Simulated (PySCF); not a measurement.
Below is a simulated gas-phase C 1s photoelectron spectrum of Cu(IMe)(CF3) (`Cn1cc[n+](C)[c-]1->[Cu][C](F)(F)F`).

Every computed line was given a Gaussian of 0.6 eV full width at half maximum and an area set by the number of equivalent atoms; the highest printed point is 100. The calculation used delta-SCF UKS SCAN, pcX-2 on the ionised atom (unc-x2c-TZVPall on a metal), pcseg-1 elsewhere, spin-free X2C in PySCF 2.14.0.

binding energy (eV), intensity and a bar:
```
    290.9          0 
    291.0          1 
    291.1          2 #
    291.2          5 ##
    291.3         12 ####
    291.4         25 ########
    291.5         44 #############
    291.6         67 ####################
    291.7         88 ##########################
    291.8        100 ##############################
    291.9         99 ##############################
    292.0         87 ##########################
    292.1         70 #####################
    292.2         58 #################
    292.3         55 #################
    292.4         60 ##################
    292.5         68 ####################
    292.6         70 #####################
    292.7         63 ###################
    292.8         50 ###############
    292.9         34 ##########
    293.0         20 ######
    293.1         10 ###
    293.2          4 #
    293.3          2 
    293.4          0 
    293.5          0 
    293.6          0 
    293.7          0 
    293.8          0 
    293.9          0 
    294.0          1 
    294.1          2 #
    294.2          4 #
    294.3          9 ###
    294.4         16 #####
    294.5         24 #######
    294.6         31 #########
    294.7         34 ##########
    294.8         32 ##########
    294.9         26 ########
    295.0         18 #####
    295.1         11 ###
    295.2          6 ##
    295.3          2 #
    295.4          1 
    295.5          0 
    295.6          0
```

Problem. How many maxima does the curve show, and how many computed lines lie under it?

Solution. The curve has 3 maxima (at 291.8, 292.6 and 294.7 eV). Under it lie 4 lines from 4 inequivalent carbon sites. At this width some lines have no maximum of their own.

Problem. Decompose the envelope and assign each component. Bonds: Cu1–C2, Cu1–C17, C2–N3, C2–N7, N3–C4, N3–C5, C5–C6, C6–N7, N7–C8, C17–F18, C17–F19, C17–F20. Hydrogens: H9, H10, H11 on C4; H12 on C5; H13 on C6; H14, H15, H16 on C8.

Solution. 
```csv
position (eV),relative area,line,atoms,environment
291.76,1,C 1s,C2,carbon bonded to Cu and 2 N
291.87,2,C 1s,C5/C6,"carbon bonded to C, N and H"
292.60,2,C 1s,C4/C8,carbon bonded to N and 3 H
294.71,1,C 1s,C17,carbon bonded to Cu and 3 F
```

Problem. What are the centre and the root-mean-square width of the whole band?

Solution. The area-weighted mean of the lines is 292.57 eV. Their own spread about it is 1.02 eV (rms) and each Gaussian has σ = 0.6/2.355 = 0.25 eV; the variances add, which gives 1.05 eV.

Lowest listed C 1s: C2, bonded to 2 N and Cu. Highest, 2.95 eV above it: C17, bonded to 3 F and Cu.

The curve has no shake-up lines and no vibrational structure. One atom of each set of topologically equivalent atoms was ionised and stands for the set; in this conformer not all members are related by symmetry, and their own values weren't computed. Geometry: PBE0-D3(BJ)/def2-SVP; no solvent, vibrations or thermal averaging. Metal 2p energies of this one-determinant scheme are less reliable than its 1s energies.

Timing: the PySCF run behind this (20 atoms in its input) took 3.7 min of wall time on one thread of Arm Neoverse V1, with a peak memory of 1.2 GiB. The host was shared, so the time is rough.
